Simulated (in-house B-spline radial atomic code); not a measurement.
# Pa7+: [Xe] 4f14 5d9 6s2 6p5 (an excited or competing configuration)

Computed with a B-spline radial code for spherical atoms: Dirac-Hartree-Fock, average of configuration, Fermi nucleus of rms radius 5.69952 fm.

Screening seen three ways: the hydrogenic charge with the same mean radius, Z_r = [3n² - l(l+1)]/(2<r>), the one with the same energy, Z_e = n√(-2ε), and Slater's rules. Values are occupation-weighted means over j. An effective charge above Z reflects the relativistic contraction of the inner shells.

```csv
shell,electrons,ε (eV),<r> (bohr),Z_r,Z_e,Slater
1s,2,-113510,0.01388,108.08,91.34,90.70
2s,2,-21377,0.05748,104.39,79.28,86.85
2p,6,-18162,0.05337,93.68,73.07,86.85
3s,2,-5531.9,0.1495,90.33,60.49,79.75
3p,6,-4609.7,0.1527,81.88,55.22,79.75
3d,10,-3656.5,0.1404,74.81,49.18,69.85
4s,2,-1516,0.3254,73.76,42.22,63.25
4p,6,-1205.5,0.3474,66.22,37.65,63.25
4d,10,-845.63,0.3633,57.80,31.53,51.85
4f,14,-479.11,0.3615,49.80,23.74,40.45
5s,2,-420.16,0.6824,54.95,27.79,33.35
5p,6,-319.24,0.7591,48.08,24.22,33.35
5d,9,-197.16,0.8855,38.96,19.03,20.20
6s,2,-135.95,1.421,38.01,18.97,14.45
6p,5,-105.11,1.621,32.69,16.68,14.45
```

The least bound orbital is 6p3/2 at -101.1 eV, and it is also the most diffuse (<r> = 1.669 bohr). The part-filled 5d shell lies below the filled 6s shell in orbital energy.

Spin-orbit splittings of the orbital energies (j = l + 1/2 above j = l - 1/2 when positive): 2p 3630 eV, 3p 842.7 eV, 3d 170.6 eV, 4p 221.3 eV, 4d 41.14 eV, 4f 10.47 eV, 5p 52.32 eV, 5d 8.067 eV, 6p 11.94 eV.

For the 1s electron the small component carries 12.4 % of the norm, the zero-frequency Breit interaction raises the level by 491.8 eV, self-energy by 334.9 eV, and vacuum polarisation lowers it by 82.2 eV.

The density falls to 0.001 bohr⁻³ at 3.125 bohr; Σ<r²> = 37.193 bohr² gives, by the non-relativistic formula and without the paramagnetism of open shells, a Langevin diamagnetic susceptibility of -29.46×10⁻⁶ cm³/mol.

The run behind this needed 1.5 s of wall time on one thread (processor not recorded).
